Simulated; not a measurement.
Results of a calculation; reference values are marked as such.
The thorium ion Th41+, 49 electrons, occupied as [Kr] 4d10 4f2.75 5f0.25 (fractional occupations, a model configuration).

Level of theory: scalar-relativistic Kohn-Sham, r2SCAN, spin-polarised, spherical densities, finite nucleus; open shells are filled with parallel spins first (spin-orbit coupling, left out, can overturn this in heavy ions); meta-GGA in the generalised Kohn-Sham scheme; Fermi nuclear charge, rms radius 5.7848 fm (a radial shooting solver on a logarithmic mesh with Libxc functionals).

Energy parts (Ry):
total: -50847.1565
kinetic: 59526.5407
electron-nucleus: -121935.8426
Hartree: 12329.4524
exchange-correlation: -767.3070

Orbitals (lengths in bohr, moments of r in powers of bohr; r(90%) holds 90 % of the orbital's charge):
orbital  occ.  eigenvalue (Ry)       <r^4>  r(90%)      <r>
1s down     1        -8213.334   2.204e-07  0.0261  0.01410
1s up       1        -8213.333   2.204e-07  0.0261  0.01410
2s up       1        -1628.111  0.00003048  0.0924  0.05922
2s down     1        -1628.103  0.00003048  0.0924  0.05922
2p up       3        -1383.553  0.00002717  0.0897  0.05487
2p down     3        -1383.544  0.00002716  0.0897  0.05487
3s up       1        -501.9486    0.001050   0.223   0.1520
3s down     1        -501.4768    0.001048   0.223   0.1519
3p up       3        -433.1913    0.001222   0.232   0.1554
3p down     3        -432.6971    0.001219   0.232   0.1553
3d up       5        -371.8434   0.0009324   0.218   0.1412
3d down     5        -371.4636   0.0009286   0.218   0.1410
4s up       1        -208.8016     0.01761   0.448   0.3158
4s down     1        -208.1965     0.01769   0.449   0.3162
4p up       3        -184.6182     0.02227   0.476   0.3328
4p down     3        -184.0582     0.02238   0.477   0.3332
4d up       5        -160.4563     0.02434   0.489   0.3353
4d down     5        -159.8726     0.02446   0.490   0.3358
4f up    2.75        -136.8988     0.01979   0.468   0.3134
4f down     0        -136.1730     0.01994   0.469   0.3139
5s up       0        -111.2051      0.1713   0.786   0.5660
5s down     0        -110.6735      0.1713   0.786   0.5657
5p up       0        -101.0878      0.2186   0.836   0.6001
5p down     0        -100.5124      0.2191   0.837   0.6000
5f up    0.25        -80.34401      0.2830   0.900   0.6279
5f down     0        -79.72234      0.2856   0.902   0.6286

The highest occupied level is 5f up at -1093.1 eV. The configuration is held as typed, so some empty levels lie below it. Summed over all electrons, <r^2> = 3.168 bohr^2, which gives a Langevin (diamagnetic) susceptibility term of -2.51 x 10^-6 cm^3/mol. The electron density at the nucleus is 5.72e+06 e/bohr^3 (large components only). The spin density at the nucleus is -36.7 e/bohr^3 (1s 0.1, 2s -9.5, 3s -144.4, 4s 117.1). The density falls to 0.001 e/bohr^3 at r = 1.19 bohr.

Timing: the run behind this took 0.26 s (wall time) on one thread (processor not recorded).
